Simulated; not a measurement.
Mulliken charges of CH$_{3}$FSeSi, SMILES `F[SiH]1C[Se]1` from ωB97M-V/def2-TZVPP (PBE0-D4/def2-TZVP geometry).

```
atom   x (Å)   y (Å)   z (Å)  charge (e)
  F1   0.460  -1.736  -1.210      -0.296
 Si2  -0.115  -0.878  -0.001       0.513
  C3  -0.006   0.938  -0.102      -0.384
 Se4   1.246   0.206   1.344      -0.132
  H5  -1.304  -1.576   0.514      -0.015
  H6   0.556   1.399  -0.908       0.158
  H7  -0.775   1.579   0.318       0.157
```

**Question.** By hand: the dipole of these point charges (1 e Å = 4.8032 D).

**Answer.** Σ q r = (-0.372, 0.169, 0.118) e Å, of length 0.425 e Å = 2.04 D.

**Question.** How does the dipole of the full density compare? (An estimate is asked.)

**Answer.** The calculation gave: (-0.307, 0.113, -0.051) e Å, 1.59 D; the point charges give 1.28 times that, at 25° from its direction.

Point charges leave out the atoms' own dipoles, such as those of lone pairs, and Mulliken's split depends on the basis, so the two needn't agree.

Wall times of runs on this molecule (7 atoms): PBE0-D4/def2-TZVPP single point, 4.1 s; B97M-V/def2-TZVPP single point, 13 s; PBE0-D4/def2-TZVP relaxation, 40 s; PBE0-D4/def2-TZVP vibrational analysis, 2.2 min. They ran on 2 threads of Arm Neoverse V1. The hosts were shared, and the program was a development build.
